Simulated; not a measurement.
Ts, 117 electrons, occupied as [Rn] 5f14 6d8 7s2 7p5 6f2 (a chosen configuration; the ground configuration is not known). Method: Dirac Kohn-Sham, BLYP, spin-unpolarised, spherical densities, finite nucleus; open shells fill j = l - 1/2 first; Fermi nuclear charge, rms radius 6.13 fm (estimated from 0.836 A^(1/3) + 0.57 fm); computed with a radial shooting solver on a logarithmic mesh with Libxc functionals.

Unscreened Slater integrals over Kohn-Sham orbitals (cm^-1). Large and small components are both included. Empty in this configuration: 7d3/2.

| integral | value |
|---|---|
| F0(6f5/2,6f5/2) | 23712 |
| F2(6f5/2,6f5/2) | 9133.0 |
| F4(6f5/2,6f5/2) | 5435.9 |
| F0(6f5/2,7p3/2) | 35807 |
| F2(6f5/2,7p3/2) | 11995 |
| G2(6f5/2,7p3/2) | 9183.7 |
| G4(6f5/2,7p3/2) | 6135.2 |
| F0(6f5/2,7p1/2) | 37672 |
| G2(6f5/2,7p1/2) | 8198.5 |
| F0(6f5/2,7s1/2) | 38319 |
| G3(6f5/2,7s1/2) | 5919.4 |
| F0(6f5/2,7d3/2) | 31064 |
| F2(6f5/2,7d3/2) | 12082 |
| G1(6f5/2,7d3/2) | 13709 |
| G3(6f5/2,7d3/2) | 8018.5 |
| F0(7p3/2,7p3/2) | 74196 |
| F2(7p3/2,7p3/2) | 40804 |
| F0(7p3/2,7p1/2) | 82712 |
| G2(7p3/2,7p1/2) | 35996 |
| F0(7p3/2,7s1/2) | 85563 |
| G1(7p3/2,7s1/2) | 36426 |
| F0(7p3/2,7d3/2) | 54108 |
| F2(7p3/2,7d3/2) | 24381 |
| G1(7p3/2,7d3/2) | 25220 |
| G3(7p3/2,7d3/2) | 15785 |
| F0(7p1/2,7p1/2) | 97250 |
| F0(7p1/2,7s1/2) | 102810 |
| G1(7p1/2,7s1/2) | 70370 |
| F0(7p1/2,7d3/2) | 56519 |
| G1(7p1/2,7d3/2) | 11520 |
| F0(7s1/2,7s1/2) | 109790 |
| F0(7s1/2,7d3/2) | 57246 |
| G2(7s1/2,7d3/2) | 5470.2 |
| F0(7d3/2,7d3/2) | 45297 |
| F2(7d3/2,7d3/2) | 23866 |

Cost: the calculation behind this needed 0.35 s of wall time on one thread (processor not recorded).
